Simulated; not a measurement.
**Reading a saddle point**

A first-order saddle point of CH5AlF2O, singlet, PBE0-D4/def2-TZVP, with one imaginary mode of 1258i cm⁻¹:

Al1  (-0.051, -1.001, 0.296)
C2  (0.802, 0.779, -0.368)
F3  (0.343, -2.262, -0.684)
F4  (0.100, -1.208, 1.926)
H5  (-0.651, 0.583, -0.262)
O6  (-1.610, -0.147, -0.111)
H7  (1.526, 0.865, 0.450)
H8  (1.315, 0.476, -1.283)
H9  (0.463, 1.808, -0.536)
H10  (-2.238, 0.108, 0.571)
(Å)

Basis: def2-TZVPP and def2-QZVPP; cores frozen in the correlated methods. Extrapolation: Hartree–Fock as exp(−7.88 √X), correlation as X^−2.97.

Question: Which contacts change along the imaginary mode, and what lies on either side? (Judge from chemistry; the calculation decides.)

Answer: The calculation gives: The step is CH₃AlF₂ ([CH3][Al]([F])[F]) + H₂O → AlHOF₂ ([OH][Al]([F])[F]) + CH₄, with the molecules in contact on both sides. Shortening one way: Al1–O6, C2–H5; lengthening the same way: Al1–C2, H5–O6.
```json
{"pair": "Al1–O6", "one side (Å)": "1.98", "saddle (Å)": "1.82", "other side (Å)": "1.68"}
{"pair": "C2–H5", "one side (Å)": "3.10", "saddle (Å)": "1.47", "other side (Å)": "1.10"}
{"pair": "Al1–C2", "one side (Å)": "1.94", "saddle (Å)": "2.08", "other side (Å)": "2.62"}
{"pair": "H5–O6", "one side (Å)": "0.96", "saddle (Å)": "1.21", "other side (Å)": "2.49"}
```

Question: Which side is lower, and how far does the saddle lie above each? (Judge from chemistry; the value comes from the calculation.)

Answer: By the calculation: The side with Al1–O6, C2–H5 short is lower by 43.4 kJ/mol; the saddle lies 139.0 kJ/mol above it and 95.6 kJ/mol above the other (CCSD(T) at an estimated basis limit (MP2 extrapolated from triple and quadruple zeta, plus CCSD(T) − MP2 in triple zeta); electronic energies).

T1 diagnostic: at most 0.012.

The step is the kind of ligand exchange by which a precursor binds to a hydroxyl group, or is hydrolysed, in atomic layer deposition of oxides.

Labels in which every atom is bracketed show which atoms are joined, not bond orders.

For scale, one of the runs: CCSD(T)/def2-TZVPP, 236 basis functions, launched by `dft run in.yaml --threads 4 --pin off --events-out ev --progress --plain --max-ram 9574MiB`. Time: 3.1 min of wall clock on 4 CPU threads of an Intel Xeon; the host was shared. Peak host memory: 4.6 GiB.
